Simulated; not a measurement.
Task: These are the eigenvalues of the occupied orbitals of an atom or ion with whole-number occupations (hartree). Method: scalar-relativistic Kohn-Sham, PBE, spin-polarised, spherical densities, finite nucleus; Fermi nuclear charge, rms radius of each element as measured or else 0.836 A^(1/3) + 0.57 fm; computed with a radial shooting solver on a logarithmic mesh with Libxc functionals.

| orbital | eigenvalue |
|---|---|
| 1s up | -4131.087 |

Which element is it, and in what charge state? The configuration may be excited. Open shells, if any, are filled with parallel spins first.

Result: Z = 86, radon, charge +85: Rn85+ in 1s1. The 1s level, -4131.1 hartree, gives Z - s = 90.9 by -(Z - s)^2/2, which with screening and relativity narrows Z to a few neighbours, and with so few levels the electron count can be read from the list.

The calculation behind this needed 0.05 s of wall time on one thread (processor not recorded).
